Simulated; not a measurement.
Eu2+, configuration [Kr] 4d10 4f7 5s2 5p4 5d2 (not the ground configuration).

All-electron calculation, non-relativistic Kohn-Sham, Tao-Mo meta-GGA, spin-unpolarised, spherical densities, point nucleus; meta-GGA in the generalised Kohn-Sham scheme; relativity is left out, which matters for an element this heavy. Program: a radial shooting solver on a logarithmic mesh with Libxc functionals.

Energy parts (hartree):
part                       energy
total                 -10422.6915
kinetic                10419.6371
electron-nucleus      -24693.6029
Hartree                 4082.3889
exchange-correlation    -231.1146

Orbitals (lengths in bohr, moments of r in powers of bohr; <r^-3> diverges for s and p1/2; r(90%) holds 90 % of the orbital's charge):
| orbital | occ. | eigenvalue (hartree) | <r^-3> | r(90%) |
|---|---|---|---|---|
| 1s | 2 | -1675.645 | - | 0.0428 |
| 2s | 2 | -266.2179 | - | 0.157 |
| 2p | 6 | -252.8993 | 8498 | 0.141 |
| 3s | 2 | -58.86481 | - | 0.387 |
| 3p | 6 | -52.99049 | 1721 | 0.381 |
| 3d | 10 | -42.13633 | 293.3 | 0.353 |
| 4s | 2 | -12.01865 | - | 0.861 |
| 4p | 6 | -9.73950 | 373.6 | 0.894 |
| 4d | 10 | -5.71119 | 53.48 | 0.982 |
| 5s | 2 | -2.06834 | - | 2.09 |
| 5p | 4 | -1.45992 | 50.40 | 2.37 |
| 4f | 7 | -0.87279 | 7.548 | 1.51 |
| 5d | 2 | -0.59696 | 3.851 | 3.52 |
| 6s | 0 | -0.51254 | - | 5.13 |
| 6p | 0 | -0.38195 | 7.082 | 6.05 |

The highest occupied level is 5d at -16.244 eV. Virial ratio -V/T = 2.00029. The density falls to 0.001 e/bohr^3 at r = 3.92 bohr.

Time and hardware: the calculation behind this needed 0.2 s of wall time on one thread (processor not recorded).
